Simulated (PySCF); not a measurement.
The aim was a calculation of CH4F2OSi (SMILES C[Si](O)(F)F), singlet, geometry from GFN2-xTB with CASSCF(6,4)/6-31G (PySCF).

The PySCF input:
```python
from pyscf import gto, scf, mcscf
import numpy

mol = gto.M(
    atom='''
C     1.75134802   -0.01003860   -0.62242699
Si   -0.01704949   -0.01184987   -0.00590827
O    -0.87700248   -1.11492948   -0.79118722
F    -0.73172445    1.41838748   -0.12820296
F    -0.13612802   -0.25829367    1.57412678
H     2.22928518   -0.96827422   -0.44462918
H     2.33657009    0.75294384   -0.11740230
H     1.79488772    0.18778604   -1.68873917
H    -1.80344616   -1.26773430   -0.61576821
''',
    basis='6-31g',
    verbose=3,
)

mf = scf.RHF(mol)
mf.kernel()
mc = mcscf.CASSCF(mf, 4, 7)
mc.fix_spin_(ss=0.0)
mc.kernel()
occ = numpy.linalg.eigvalsh(mc.fcisolver.make_rdm1(mc.ci, mc.ncas, mc.nelecas))[::-1]
ss = mc.fcisolver.spin_square(mc.ci, mc.ncas, mc.nelecas)[0]
print('natural occupations', occ.round(4), ' <S^2>', round(ss, 4))
```

The log (banner, timings and long lists left out):

```
converged SCF energy = -602.884835390708
Traceback (most recent call last):
  File "input.py", line 24, in <module>
  File "site-packages/pyscf/mcscf/mc1step.py", line 870, in kernel
  File "site-packages/pyscf/mcscf/casci.py", line 875, in check_sanity
  File "site-packages/pyscf/mcscf/casci.py", line 825, in ncore
AssertionError
```

Question: Find the mistake and give the fix.

Answer: The active electrons leave an odd number for the core. The run stops with an error: `AssertionError`. Mend: 6 active electrons.
```diff
 mf.kernel()
-mc = mcscf.CASSCF(mf, 4, 7)
+mc = mcscf.CASSCF(mf, 4, 6)
 mc.fix_spin_(ss=0.0)
```
The mended run converges to -602.90543 Eh.
